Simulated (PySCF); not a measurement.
## CH$_{5}$AlN, SMILES `C[N+][AlH2]` (charge 1, multiplicity 3)

The numbers are results of B3LYP-D3(BJ)/def2-TZVP run with PySCF, not measurements.

| Quantity | Value |
|---|---|
| highest occupied spin orbital | -13.70 eV |
| total energy | -338.0085 Ha |
| cost | very roughly 70 core-seconds |

```xyz
8

C      1.3803     0.0746    -0.1467
N      0.0161     0.0035    -0.2313
Al    -1.9074    -0.1096    -0.3551
H      1.7040     0.0170     0.9084
H      1.7376     1.0377    -0.5564
H      1.8522    -0.7461    -0.7136
H     -2.5210     0.9065     0.6471
H     -2.2618    -1.1836    -1.4204
```
Charge +1, spin multiplicity 3.
